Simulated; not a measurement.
Cf3+, 95 electrons, occupied as [Hg] 5f9 6p5.75 7p0.25 (fractional occupations, a model configuration). Method: Dirac Kohn-Sham, BLYP, spin-unpolarised, spherical densities, point nucleus; open shells are shared between the two j in proportion to 2j + 1; computed with a radial shooting solver on a logarithmic mesh with Libxc functionals.

X-ray form factor f0, the Fourier transform of the density (f0(0) = 95):

sin(theta)/lambda (1/angstrom),f0 (electrons)
0.05,94.059
0.1,91.457
0.15,87.689
0.2,83.266
0.25,78.610
0.3,74.038
0.4,65.819
0.5,59.071
0.6,53.529
0.8,44.871
1,38.363
1.25,32.108
1.5,27.088
2,19.683

Cost: the calculation behind this took 0.26 s of wall time on one thread (processor not recorded).
